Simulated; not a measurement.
Reactions of C2H9ClSi2, SMILES `CC[SiH]([SiH3])Cl`.

Gas-phase electronic energies from the program, PBE0-D4/def2-TZVP geometries. CCSD(T)/CBS adds triple-zeta CCSD(T) − MP2 to the extrapolated MP2 energy (def2 sets, frozen cores). This one scheme is used for every species. Functionals use def2-TZVPP. B3LYP here is the variant with VWN-RPA as its local correlation; programs differ in this. For Ge outer-core shells are correlated without core-valence functions, which leaves a few kJ/mol of doubt a bond. Scalar relativity is left out up to krypton. Each species was taken in one conformer, which may not be the lowest.

```json
{"reaction": "`CC[SiH]([SiH3])Cl` + `CC(C)O[SiH3]` → `CC(C)[SiH3]` + `CC[SiH](Cl)O[SiH3]`", "CCSD(T)/CBS(def2) (kJ/mol)": "-183"}
{"reaction": "`CC[SiH]([SiH3])Cl` + `FCO[SiH3]` → `CC[SiH](Cl)O[SiH3]` + `FC[SiH3]`", "CCSD(T)/CBS(def2) (kJ/mol)": "-156"}
{"reaction": "`CC[SiH]([SiH3])Cl` + `O[SiH2][AlH][Cl]` → `O[SiH2][AlH][SiH3]` + `CC[SiH](Cl)Cl`", "CCSD(T)/CBS(def2) (kJ/mol)": "62"}
{"reaction": "`CC[SiH]([SiH3])Cl` + `BN[SiH2]Cl` → `BN(CC)[SiH2]Cl` + `[SiH3][SiH2]Cl`", "CCSD(T)/CBS(def2) (kJ/mol)": "65"}
{"reaction": "`CC[SiH]([SiH3])Cl` + `CCCCN` → `N[SiH]([SiH3])Cl` + `CCCCCC`", "CCSD(T)/CBS(def2) (kJ/mol)": "-94"}
{"reaction": "`CC[SiH]([SiH3])Cl` + `C=C=C(O)Cl` → `C=C=C(O)[SiH3]` + `CC[SiH](Cl)Cl`", "CCSD(T)/CBS(def2) (kJ/mol)": "?"}
{"reaction": "`CC[SiH]([SiH3])Cl` + `O=[CH][GeH2][Cl]` → `O=C[SiH]([SiH3])Cl` + `C[CH2][GeH2][Cl]`", "CCSD(T)/CBS(def2) (kJ/mol)": "-2"}
{"reaction": "`CC[SiH]([SiH3])Cl` + `BOCF` → `F[SiH]([SiH3])Cl` + `BOCCC`", "CCSD(T)/CBS(def2) (kJ/mol)": "-167"}
{"reaction": "`CC[SiH]([SiH3])Cl` + fluoromethane → `FC[SiH]([SiH3])Cl` + ethane", "CCSD(T)/CBS(def2) (kJ/mol)": "?"}
{"reaction": "`CC[SiH]([SiH3])Cl` + `N[SiH2]C(F)[SiH3]` → `CC[SiH](N)[SiH3]` + `FC([SiH3])[SiH2]Cl`", "CCSD(T)/CBS(def2) (kJ/mol)": "?"}
```

(1) Fill in the missing values. (An estimate is asked.)

Largest T1 diagnostic: 0.014, for `O=C[SiH]([SiH3])Cl`.

Answers

(1) Computed: `CC[SiH]([SiH3])Cl` + `C=C=C(O)Cl` → `C=C=C(O)[SiH3]` + `CC[SiH](Cl)Cl`: -177.1 kJ/mol; `CC[SiH]([SiH3])Cl` + fluoromethane → `FC[SiH]([SiH3])Cl` + ethane: +17.4 kJ/mol; `CC[SiH]([SiH3])Cl` + `N[SiH2]C(F)[SiH3]` → `CC[SiH](N)[SiH3]` + `FC([SiH3])[SiH2]Cl`: +14.7 kJ/mol.

Wall-clock times of runs on species here (5 to 20 atoms): PBE0-D4/def2-TZVPP single point (29 runs), 0.55 to 13 s each on 2 to 4 threads, plus one NVIDIA H100 GPU for 5 of the runs; PBE0-D4/def2-TZVP relaxation (29 runs), 2.7 s to 3 min each on 2 to 4 threads, plus one NVIDIA H100 GPU for 5 of the runs; CCSD(T)/def2-TZVPP single point (29 runs), 1.5 s to 17 min each on 2 to 4 threads, plus one NVIDIA H100 GPU for 6 of the runs; PBE0-D4/def2-TZVP vibrational analysis (17 runs), 7.5 s to 5.3 min each on 2 to 4 threads, plus one NVIDIA H100 GPU for 2 of the runs. They ran on various AMD EPYC, Arm Neoverse and Intel Xeon processors (where recorded). Some hosts and some GPUs were shared with other jobs. The program was a development build.
